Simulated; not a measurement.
The ytterbium ion Yb2+, 68 electrons, occupied as [Xe] 4f14 (the NIST ground configuration).

Calculated with a radial shooting solver on a logarithmic mesh with Libxc functionals: Dirac Kohn-Sham, BLYP, spin-unpolarised, spherical densities, finite nucleus; Fermi nuclear charge, rms radius 5.3108 fm.

Energy parts (eV):
| part | energy |
|---|---|
| total | -382986.22 |
| kinetic | 425366.62 |
| electron-nucleus | -949957.37 |
| Hartree | 149637.37 |
| exchange-correlation | -8032.84 |

Orbitals (lengths in bohr, moments of r in powers of bohr):
orbital  occ.  eigenvalue (eV)      <r^2>   <1/r>
1s1/2       2        -61171.38  0.0005300   80.62
2s1/2       2        -10370.34   0.008152   19.47
2p1/2       2        -9894.020   0.005859   19.44
2p3/2       4        -8846.657   0.007071   16.69
3s1/2       2        -2348.330    0.05360   7.134
3p1/2       2        -2137.754    0.04945   7.051
3p3/2       4        -1915.468    0.05620   6.345
3d3/2       4        -1556.402    0.04401   6.234
3d5/2       6        -1507.828    0.04587   6.063
4s1/2       2        -473.3996     0.2690   2.985
4p1/2       2        -388.1538     0.2800   2.876
4p3/2       4        -337.8066     0.3176   2.629
4d3/2       4        -197.4926     0.3562   2.406
4d5/2       6        -188.3300     0.3711   2.346
5s1/2       2         -69.4627      1.646   1.106
5p1/2       2         -46.4153      2.120  0.9680
5p3/2       4         -40.2753      2.496  0.8809
4f5/2       6         -18.2474     0.8131   1.752
4f7/2       8         -16.9276     0.8674   1.718
6s1/2       0         -15.5389      11.67  0.3904
5d3/2       0         -13.7027      6.917  0.5316
5d5/2       0         -13.3394      7.287  0.5158

The highest occupied level is 4f7/2 at -16.928 eV. Summed over all electrons, <r^2> = 36.29 bohr^2, which gives a Langevin (diamagnetic) susceptibility term of -28.7 x 10^-6 cm^3/mol. The density falls to 0.001 e/bohr^3 at r = 3.32 bohr.

The calculation behind this took 0.19 s on one thread (processor not recorded).
